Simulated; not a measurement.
Results of a calculation; reference values are marked as such.
Tb2+, 63 electrons, occupied as [Kr] 4d10 4f9 5s2 5p4 6p2 (not the ground configuration).

Level of theory: Dirac Kohn-Sham, PBEsol, spin-unpolarised, spherical densities, finite nucleus; open shells fill j = l - 1/2 first; Fermi nuclear charge, rms radius 5.06 fm (a radial shooting solver on a logarithmic mesh with Libxc functionals).

Energy parts (hartree):
total: -11711.2080
kinetic: 12805.3903
electron-nucleus: -28774.8271
Hartree: 4510.6002
exchange-correlation: -252.3714

Orbitals (lengths in bohr, moments of r in powers of bohr; r(90%) holds 90 % of the orbital's charge):
\begin{tabular}{lrrrrrrr}
orbital & occ. & eigenvalue (hartree) & r(90%) & <r> & <r^2> & <r^4> & small-component weight \\ \hline
1s1/2 & 2 & -1903.653 & 0.0389 & 0.02151 & 0.0006320 & 1.065e-06 & 5.87e-02 \\
2s1/2 & 2 & -316.2217 & 0.142 & 0.09098 & 0.009834 & 0.0001677 & 1.30e-02 \\
2p1/2 & 2 & -300.6169 & 0.125 & 0.07590 & 0.007126 & 0.0001034 & 1.31e-02 \\
2p3/2 & 4 & -273.1957 & 0.134 & 0.08285 & 0.008356 & 0.0001371 & 1.21e-02 \\
3s1/2 & 2 & -70.84832 & 0.351 & 0.2390 & 0.06543 & 0.006477 & 4.14e-03 \\
3p1/2 & 2 & -64.05265 & 0.344 & 0.2287 & 0.06083 & 0.005866 & 4.08e-03 \\
3p3/2 & 4 & -58.39235 & 0.362 & 0.2419 & 0.06784 & 0.007241 & 3.81e-03 \\
3d3/2 & 4 & -46.66467 & 0.334 & 0.2141 & 0.05395 & 0.005199 & 3.69e-03 \\
3d5/2 & 6 & -45.42898 & 0.340 & 0.2182 & 0.05591 & 0.005549 & 3.61e-03 \\
4s1/2 & 2 & -14.78376 & 0.779 & 0.5419 & 0.3318 & 0.1605 & 1.32e-03 \\
4p1/2 & 2 & -12.12194 & 0.806 & 0.5533 & 0.3487 & 0.1823 & 1.24e-03 \\
4p3/2 & 4 & -10.86246 & 0.850 & 0.5836 & 0.3878 & 0.2255 & 1.14e-03 \\
4d3/2 & 4 & -6.47624 & 0.931 & 0.6186 & 0.4446 & 0.3230 & 9.68e-04 \\
4d5/2 & 6 & -6.24909 & 0.947 & 0.6294 & 0.4601 & 0.3462 & 9.41e-04 \\
5s1/2 & 2 & -2.68007 & 1.86 & 1.300 & 1.896 & 5.255 & 2.84e-04 \\
5p1/2 & 2 & -1.93681 & 2.09 & 1.440 & 2.341 & 8.279 & 2.31e-04 \\
5p3/2 & 2 & -1.75759 & 2.21 & 1.525 & 2.626 & 10.42 & 2.08e-04 \\
4f5/2 & 6 & -1.07495 & 1.45 & 0.8461 & 0.9308 & 2.281 & 5.53e-04 \\
4f7/2 & 3 & -1.04514 & 1.48 & 0.8583 & 0.9597 & 2.439 & 5.42e-04 \\
6p1/2 & 2 & -0.53073 & 5.15 & 3.630 & 14.66 & 304.6 & 4.30e-05 \\
6p3/2 & 0 & -0.50302 & 5.35 & 3.784 & 15.92 & 357.8 & 4.04e-05 \\
\end{tabular}

The highest occupied level is 6p1/2 at -14.442 eV. The density falls to 0.001 e/bohr^3 at r = 4.93 bohr. Summed over all electrons, <r^2> = 60.11 bohr^2, which gives a Langevin (diamagnetic) susceptibility term of -47.6 x 10^-6 cm^3/mol. The electron density at the nucleus is 6.858e+05 e/bohr^3.

The calculation behind this took 0.15 s on one thread (processor not recorded).
